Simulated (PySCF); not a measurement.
All values below come from PySCF with PBE-D3(BJ)/def2-TZVP // PBE0-D3(BJ)/def2-TZVP. All species are isolated molecules in the gas phase. 

Reference species (SMILES): `[SiH3][C][SiH3]` (neutral, multiplicity 3).

| Property | Result |
|---|---|
| dipole moment | 0.00 D |
| highest occupied spin orbital | -5.90 eV |

Changed species: `[CH][SiH3]` (X = H, multiplicity 3; the reference has X = silyl, multiplicity 3).

Q: Predict the effect on the dipole moment and highest occupied spin orbital.

A: the dipole moment increases by 0.47 D, to 0.47 D; the highest occupied spin orbital rises by 0.07 eV, to -5.83 eV.
